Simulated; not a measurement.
Species: Db IV. Configuration: [Hg] 5f14 6p5 6d2 7s1 (not the ground configuration).

Calculated with a radial shooting solver on a logarithmic mesh with Libxc functionals: scalar-relativistic Kohn-Sham, PBE, spin-polarised, spherical densities, point nucleus; open shells are filled with parallel spins first (spin-orbit coupling, left out, can overturn this in heavy ions).

Energy parts (hartree):
| part | energy |
|---|---|
| total | -39516.6093 |
| kinetic | 50225.8763 |
| electron-nucleus | -103372.7562 |
| Hartree | 14233.5746 |
| exchange-correlation | -603.3039 |

Orbitals (lengths in bohr, moments of r in powers of bohr; <r^-3> diverges for s and p1/2; r(90%) holds 90 % of the orbital's charge):
orbital  occ.  eigenvalue (hartree)       <r^4>  <r^-3>  r(90%)      <r^2>
1s up       1             -5968.452   9.180e-08       -  0.0207  0.0001741
1s down     1             -5968.449   9.180e-08       -  0.0207  0.0001741
2s up       1             -1178.904  0.00001169       -  0.0727   0.002557
2s down     1             -1178.901  0.00001169       -  0.0727   0.002557
2p up       3             -919.8863  0.00001276   85550  0.0743   0.002515
2p down     3             -919.8825  0.00001276   85550  0.0743   0.002515
3s up       1             -310.6303   0.0004134       -   0.177    0.01651
3s down     1             -310.6284   0.0004134       -   0.177    0.01651
3p up       3             -240.8952   0.0005657   21900   0.192    0.01901
3p down     3             -240.8932   0.0005657   21900   0.192    0.01901
3d up       5             -193.4754   0.0004479    2102   0.181    0.01607
3d down     5             -193.4728   0.0004479    2102   0.181    0.01607
4s up       1             -86.04683    0.007868       -   0.367    0.07432
4s down     1             -86.04300    0.007867       -   0.367    0.07432
4p up       3             -63.45998     0.01204    6164   0.408    0.09125
4p down     3             -63.45613     0.01204    6164   0.408    0.09125
4d up       5             -45.38573     0.01469   552.5   0.431    0.09843
4d down     5             -45.38140     0.01469   552.5   0.431    0.09842
4f up       7             -27.71095     0.01414   128.8   0.428    0.09107
4f down     7             -27.70694     0.01414   128.8   0.428    0.09106
5s up       1             -21.53395      0.1216       -   0.724     0.2957
5s down     1             -21.52562      0.1216       -   0.724     0.2957
5p up       3             -14.19438      0.2154    1660   0.836     0.3901
5p down     3             -14.18723      0.2151    1660   0.836     0.3900
5d up       5              -7.84704      0.3974   127.2   0.977     0.5167
5d down     5              -7.83806      0.3949   127.3   0.975     0.5155
6s up       1              -4.29184       2.617       -    1.56      1.357
6s down     1              -4.24275       2.552       -    1.55      1.341
6p up       3              -2.52128       6.759   276.6    1.99      2.150
6p down     2              -2.44270       6.565   284.4    1.97      2.117
5f up       7              -2.04978       1.666   18.10    1.39     0.9467
5f down     7              -2.02341       1.569   18.39    1.37     0.9247
7s up       1              -1.14838       72.47       -    3.59      7.179
6d up       2              -1.14212       30.86   11.95    2.92      4.446
7s down     0              -1.05420       74.54       -    3.61      7.272
6d down     0              -1.04193       31.45   12.13    2.93      4.467

The highest occupied level is 6d up at -31.079 eV. The density falls to 0.001 e/bohr^3 at r = 3.85 bohr. Summed over all electrons, <r^2> = 53.93 bohr^2, which gives a Langevin (diamagnetic) susceptibility term of -42.7 x 10^-6 cm^3/mol. Spin moment in Bohr magnetons: 4.

Timing: the run behind this needed 0.53 s (wall time) on one thread (processor not recorded).
